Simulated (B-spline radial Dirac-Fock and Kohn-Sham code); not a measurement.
# How the binding energies of Pa⁺ add up

System: Pa⁺, configuration [Rn] 5f1 6d1 7s2 (an excited configuration); nuclear rms radius 5.6995 fm (A = 231).

The run's input, task.json:

```json
{"items": [{
  "Z": 91,
  "q": 1,
  "cfg": [[1, 0, 2], [2, 0, 2], [2, 1, 6], [3, 0, 2], [3, 1, 6], [3, 2, 10], [4, 0, 2], [4, 1, 6], [4, 2, 10], [4, 3, 14], [5, 0, 2], [5, 1, 6], [5, 2, 10], [5, 3, 1], [6, 0, 2], [6, 1, 6], [6, 2, 1], [7, 0, 2]],
  "A": 231,
  "rrms": 5.6995,
  "do": ["binding"]
}]}
```

Command: `python xray_run.py task.json out`

The computed values come from a radial B-spline solver: Dirac-Fock energy differences between relaxed states, corrected for Breit and QED terms. Electron correlation is not included. Energies are counted from the vacuum level.

All terms are in eV, carry their sign (relaxation lowers the binding energy) and add up to the binding energy; ⟨r⟩ is the mean radius of the orbital in the initial state.

```
subshell  −ε (Koopmans)  relaxation    Gaunt  retardation  self-energy  vacuum polarisation  binding energy  ⟨r⟩ (bohr)
      1s       113423.4     -103.64  -511.18        49.28      -326.47                80.27        112611.6       0.014
      2s        21291.9      -62.01   -61.61         4.74       -52.91                12.51         21132.7       0.057
   2p1/2        20496.4      -67.78  -104.18        10.06        -4.29                 1.39         20331.5       0.047
   2p3/2        16866.8      -61.90   -66.41        15.71        -4.78                -0.38         16749.0       0.057
      3s         5446.7      -34.95   -12.00         0.90       -12.41                 2.91          5391.1       0.149
   3p1/2         5086.3      -36.53   -20.45         1.62        -1.30                 0.35          5029.9       0.141
   3p3/2         4243.6      -33.30   -12.53         3.14        -1.24                -0.12          4199.6       0.159
   3d3/2         3673.7      -36.98    -9.06         0.87         0.83                -0.14          3629.2       0.137
   3d5/2         3503.1      -35.91    -6.30         0.95         0.40                -0.13          3462.1       0.143
      4s         1431.7      -16.06    -2.64         0.19        -3.26                 0.77          1410.7       0.325
   4p1/2         1268.7      -16.21    -4.65         0.35        -0.25                 0.08          1248.1       0.324
   4p3/2         1047.5      -14.52    -2.53         0.73        -0.24                -0.05          1030.9       0.359
   4d3/2          786.3      -14.77    -1.37         0.10         0.27                -0.05           770.5       0.357
   4d5/2          745.2      -14.26    -0.72         0.13         0.16                -0.04           730.5       0.367
   4f5/2          401.1      -15.00     0.21        -0.11         0.24                -0.04           386.4       0.359
   4f7/2          390.6      -14.73     0.50        -0.10         0.20                -0.04           376.4       0.364
      5s          338.9       -6.46    -0.49         0.02        -0.76                 0.18           331.4       0.686
   5p1/2          273.7       -6.23    -0.89         0.05        -0.01                 0.01           266.6       0.716
   5p3/2          222.3       -5.50    -0.40         0.14        -0.01                -0.02           216.5       0.790
   5d3/2          123.2       -4.87    -0.08        -0.01         0.09                -0.02           118.3       0.889
   5d5/2          115.4       -4.66     0.03         0.00         0.07                -0.02           110.8       0.917
      5f          18.72       -2.43     0.14        -0.02         0.05                -0.01           16.45       1.433
      6s          66.42       -1.86    -0.07         0.00        -0.14                 0.03           64.37       1.512
   6p1/2          44.98       -1.70    -0.13         0.00         0.01                 0.00           43.16       1.673
   6p3/2          35.49       -1.34    -0.05         0.02         0.01                -0.01           34.14       1.884
      6d          12.98       -0.53     0.01         0.00         0.02                 0.00           12.48       2.814
      7s          11.76       -0.19    -0.01         0.00        -0.02                 0.00           11.54       3.806
```

For the deepest level, K (1s), the Breit terms make up -0.410 % of the binding energy, QED -0.219 % and orbital relaxation -0.092 %.
